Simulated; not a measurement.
The numbers below are computed, except where a source is named.
Species: Ra3+. Configuration: [Hg] 6p5. Level of theory: Dirac Kohn-Sham, PBE, spin-unpolarised, spherical densities, finite nucleus; open shells fill j = l - 1/2 first; Fermi nuclear charge, rms radius 5.7211 fm (a radial shooting solver on a logarithmic mesh with Libxc functionals).

Radial electron density D(r) = 4 pi r^2 rho(r):

r (bohr)  D(r) (e/bohr)
0.00291           66.97
0.003361          77.15
0.003913          88.41
0.004555          99.74
0.005261          110.0
0.006124          119.6
0.007073          126.8
0.008234          131.8
0.009509          133.4
0.01107           132.0
0.01278           128.1
0.01488           122.8
0.01719           118.7
0.02001           117.6
0.02311           121.5
0.0269            131.4
0.03132           145.5
0.03617           158.8
0.04211           167.5
0.04863           167.0
0.05661           157.2
0.06538           144.2
0.07612           135.4
0.0879            137.8
0.1023            150.0
0.1182            160.6
0.1376            157.7
0.1602            137.0
0.185             111.8
0.2153            96.87
0.2487            100.3
0.2895            111.3
0.3344            111.9
0.3893            94.70
0.4496            69.74
0.5233            48.22
0.6044            38.02
0.7036            33.94
0.8126            30.18
0.946             23.83
1.101             16.94
1.272             12.00
1.481             8.816
1.71              6.814
1.991             4.903
2.299             3.145
2.676             1.630
3.091            0.7131
3.598            0.2349
4.156           0.06307
4.838           0.01136
5.587          0.001571
6.505         0.0001273

D(r) has 4 maxima, at r = 0.00959, 0.0449, 0.125, 0.314 bohr, and minima at 0.0192, 0.0792, 0.224 bohr, inside which lie 2.05, 10.94, 30.16 electrons.

Time and hardware: the run behind this needed 0.16 s of wall time on one thread (processor not recorded).
